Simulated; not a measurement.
Reaction (substitution at a C–O bond): `C[O][Hf]([Cl])([Cl])[Cl]` + `[OH][Ge]([F])([F])[F]` → `C[O][Ge]([F])([F])[F]` + `[OH][Hf]([Cl])([Cl])[Cl]`

Computed with an electronic-structure code on PBE0-D4/def2-TZVP structures; ΔE is electronic, products minus reactants. CBS: MP2 limit from def2 TZ/QZ plus the TZ coupled-cluster correction, frozen cores. Functionals use def2-TZVPP. HSE06 is defined as in plane-wave codes. Elements past krypton have def2 core potentials. For Ge, Hf outer-core shells are correlated without core-valence functions, which leaves a few kJ/mol of doubt a bond. Scalar relativity is left out up to krypton. Each species was taken in one conformer, which may not be the lowest.

```
             level  ΔE (kJ/mol)  difference from CCSD(T)/CBS
         revPBE-D4         16.0                          1.6
            B97M-V         16.4                          2.0
        r2SCAN0-D4         15.5                          1.1
      CAM-B3LYP-D4         14.4                          0.0
           ωB97X-V         13.4                         -1.0
           ωB97M-V         13.4                         -1.0
            B2PLYP         17.8                          3.4
              PBE0         16.9                          2.5
           r2SCANh         15.5                          1.1
             HSE06         17.1                          2.7
             BHLYP         15.4                          1.0
  CCSD(T)/def2-SVP         16.9                          2.5
    MP2/def2-TZVPP         19.9                          5.5
SCS-MP2/def2-TZVPP         18.8                          4.4
   CCSD/def2-TZVPP         17.0                          2.6
    CCSD/CBS(def2)         13.5                         -0.9
       CCSD(T)/CBS         14.4                            0
```

Largest T1 diagnostic among the species: 0.014.

Leaving LDA and LC-ωPBE aside and taking each functional with its dispersion term where it has one, the values, not all of them listed here, spread over 4.7 kJ/mol, from ωB97M-V to PBE-QIDH. In def2-TZVPP, CCSD(T) changes the Hartree–Fock value by +3.6 kJ/mol (the triples alone add +0.9 kJ/mol) and MP2 changes it by +5.7 kJ/mol.

CCSD(T)/CBS has its own doubt, a few kJ/mol and more with outer-core shells, so smaller differences from it don't rank the levels.

Wall times of runs on species here (6 to 9 atoms): revPBE-D4/def2-TZVPP single point (4 runs), 1.3 to 8 s each on 2 to 4 threads; PBE-D4/def2-TZVPP single point (4 runs), 1.5 to 17 s each on 2 to 4 threads; CAM-B3LYP-D4/def2-TZVPP single point (4 runs), 2.1 to 16 s each on 2 to 4 threads; wB97X-V/def2-TZVPP single point (4 runs), 4.6 to 27 s each on 2 to 4 threads; wB97M-V/def2-TZVPP single point (4 runs), 6.5 to 46 s each on 2 to 4 threads; PBE0-D4/def2-TZVP vibrational analysis (2 runs), 59 s to 1.7 min each on 4 threads. The processor was Arm Neoverse V1 (where recorded). Some hosts were shared, so the times are rough. The program was a development build.
